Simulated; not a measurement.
`COC=O` and `CBOC=O` differ in one atom or group.

PBE0-D4/def2-TZVP geometries, multiplicity 1. Each molecule was computed in one conformer, which needn't be the lowest.

```tsv
property	`COC=O`
LUMO energy (B3LYP/def2-TZVPP) / eV	-0.25
LUMO energy (PBE/def2-TZVPP) / eV	-1.10
ideal-gas entropy at 298 K and 1 bar (rigid rotor, harmonic PBE0-D4/def2-TZVP) / J/(mol·K)	284
size of the dipole moment (B3LYP/def2-TZVPP) / D	1.92
HOMO–LUMO gap (PBE/def2-TZVPP) / eV	5.55
LUMO energy (ωB97M-V/def2-TZVPP) / eV	2.38
```

Q: Give the same properties after the change, and the shifts. (An estimate is asked.)

A: Computed: 
```json
{"property": "LUMO energy (B3LYP/def2-TZVPP) / eV", "`CBOC=O`": "-1.35", "shift": "-1.10"}
{"property": "LUMO energy (PBE/def2-TZVPP) / eV", "`CBOC=O`": "-2.20", "shift": "-1.10"}
{"property": "ideal-gas entropy at 298 K and 1 bar (rigid rotor, harmonic PBE0-D4/def2-TZVP) / J/(mol·K)", "`CBOC=O`": "326", "shift": "42"}
{"property": "size of the dipole moment (B3LYP/def2-TZVPP) / D", "`CBOC=O`": "2.02", "shift": "0.10"}
{"property": "HOMO–LUMO gap (PBE/def2-TZVPP) / eV", "`CBOC=O`": "4.71", "shift": "-0.84"}
{"property": "LUMO energy (ωB97M-V/def2-TZVPP) / eV", "`CBOC=O`": "1.07", "shift": "-1.31"}
```

With PBE0 the HOMO falls by 0.22 eV and the LUMO falls by 1.15 eV, so the gap narrows by about 0.93 eV. PBE moves the HOMO by -0.25 eV and ωB97M-V by -0.21 eV. The zero-point energy changes by 29.2 kJ/mol with +6 modes. Dipoles are sizes alone; their direction can turn.

B3LYP here is the variant with VWN-RPA as its local correlation; programs differ in this.

Positive LUMOs are unbound, so they and the gaps depend on the basis.

Wall times of runs on species here (8 to 10 atoms): PBE0-D4/def2-TZVPP single point (2 runs), 1.7 to 2.3 s each; B97M-V/def2-TZVPP single point (2 runs), 5.5 to 7 s each; wB97M-V/def2-TZVPP single point (2 runs), 6 to 8.5 s each; PBE0-D4/def2-TZVP relaxation (2 runs), 13 to 38 s each; PBE0-D4/def2-TZVP vibrational analysis (2 runs), 68 s to 1.9 min each. They ran on 2 threads of Intel Xeon Platinum 8488C (where recorded). Some hosts were shared, and the program was a development build.
